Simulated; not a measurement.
Values are calculated unless marked as measured or tabulated.
Coulomb parameter of the 4f shell of the samarium ion Sm+ in the model configuration [Xe] 4f4 6s1 6p2, as a second difference U = [E(n + 0.5) + E(n - 0.5) - 2 E(n)] / (0.5)^2 with all orbitals relaxed. "Bare": the charge of the atom changes with n. "Screened": the 6p shell takes up the change at fixed total charge, which measures U(4f,4f) + U(6p,6p) - 2 U(4f,6p). Level of theory: Dirac Kohn-Sham, LDA (Slater exchange, Perdew-Wang correlation), spin-unpolarised, spherical densities, finite nucleus; open shells are shared between the two j in proportion to 2j + 1; Fermi nuclear charge, rms radius 5.0819 fm (a radial shooting solver on a logarithmic mesh with Libxc functionals). Estimate both.

Answer. U(bare) = 17.415 eV, U(screened by 6p) = 9.852 eV, against the Slater integral F0(4f,4f) = 29.348 eV with frozen orbitals.

Cost: 5 timed runs behind this took 0.15 s of wall time each, on one thread (processor not recorded).
